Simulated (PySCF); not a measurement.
Numbering as in the mapped SMILES `[BH2:1][B:2]([CH3:3])[CH3:4]`. Each H is labelled by its parent atom.

Geometry: PBE0-D3(BJ)/def2-SVP; GIAO shifts from PySCF, gas phase, non-relativistic, averaged over equivalent atoms.

At PBE0/pcSseg-1 (108 basis functions, 5 s wall time on 1 thread of an Arm Neoverse V2, shared host):
```csv
atoms,δ (ppm)
B1,107.2
B2,103.8
C3/C4,13.0
H(B1),9.79
H(C3)/H(C4),1.02
```

Chemical shifts δ = σref − σ; ¹¹B (σref 100.73) vs BF3·OEt2; TMS for ¹³C (σref 184.41), ¹H (σref 31.27), all at this level.

Estimate the result of repeating the calculation with mPW1PW91/pcSseg-2.

## Answers


| atoms | δ at mPW1PW91/pcSseg-2 | change |
| --- | --- | --- |
| B1 | 109.1 | +1.9 |
| B2 | 106.1 | +2.3 |
| C3/C4 | 12.5 | -0.5 |
| H(B1) | 9.61 | -0.18 |
| H(C3)/H(C4) | 0.98 | -0.04 |

Referencing at the same level of theory: BF3·OEt2 for ¹¹B (99.12 ppm); TMS for ¹³C (183.53 ppm), ¹H (31.29 ppm).

The largest change is at B2 (boron bonded to 2 C, B). Cost: 256 basis functions, 20 s wall time on 1 thread of an Arm Neoverse V2, shared host.

A carbon bonded to boron is broadened by the quadrupolar boron nucleus and is often missing from a measured spectrum.
